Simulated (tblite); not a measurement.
Compound: C4H10O4Si2.
Atom-mapped SMILES: `[CH2:1]=[CH:2][O:3][Si@@:4]([OH:5])([SiH3:6])[O:7][C:8]([CH3:9])=[O:10]` (hydrogens: H11, H12 on C1; H13 on C2; H14 on O5; H15, H16, H17 on Si6; H18, H19, H20 on C9)

Cartesian coordinates in Å at the GFN2-xTB level; atoms count from 1:
```
atom  x, y, z in Å
C1    -3.2751    1.5282   -1.3942
C2    -2.5932    0.5733   -0.7877
O3    -1.3034    0.7261   -0.4186
Si4   -0.3827   -0.2783    0.4883
O5    -0.8316   -0.2278    2.0507
Si6   -0.0528   -2.4293   -0.1955
O7     1.0289    0.6308    0.4135
C8     2.1667    0.1315   -0.0068
C9     3.3099    1.1116    0.0433
O10    2.2881   -1.0074   -0.3902
H11   -4.2988    1.3764   -1.6778
H12   -2.8261    2.4783   -1.6212
H13   -3.0326   -0.3874   -0.5461
H14   -0.8867    0.5945    2.5378
H15    0.3090   -2.5050   -1.6113
H16    0.9140   -3.1401    0.6352
H17   -1.3260   -3.1737   -0.0795
H18    4.0920    0.7126    0.6856
H19    2.9705    2.0721    0.4174
H20    3.7246    1.2243   -0.9558
```

Computed with GFN2-xTB (tblite): harmonic, unscaled wavenumbers at the GFN2-xTB geometry, gas phase. The method is semi-empirical: single wavenumbers can be off by several per cent or more. Modes of hydrogen on silicon can be 10 to 20 % off. One conformer, not necessarily the lowest. The optimisation stopped once no atom felt more than 0.01 eV/Å.

Lowest wavenumbers of the output (negative numbers stand for imaginary wavenumbers):
```
mode    cm-1
  1     -71.2
  2      20.4
  3      32.5
  4      56.3
  5      58.0
  6      89.4
  7      93.5
  8     134.0
  9     186.9
 10     208.5
```

Is this structure a minimum?

No. 1 mode is imaginary beyond 20i (71i cm⁻¹), so at this level the point lies at or near a first-order saddle.

Which atoms move in the imaginary mode?

71i: H18 (methyl hydrogen) 35 %, H20 (methyl hydrogen) 35 %, H19 (methyl hydrogen) 26 %. These are shares of the mass-weighted motion.

What is the remedy?

Step along that mode in both directions, optimise again with tighter thresholds and repeat the frequencies. The zero-point energy of this point (84.5 kcal/mol) counts the 53 real modes alone, and thermal corrections from it aren't those of a minimum.

Cost: the GFN2-xTB harmonic vibrations run behind this (20 atoms in its input) needed 1 s of wall time on one thread of Arm Neoverse V1, with a peak memory of 0.18 GiB. The host was shared, so the time is rough.
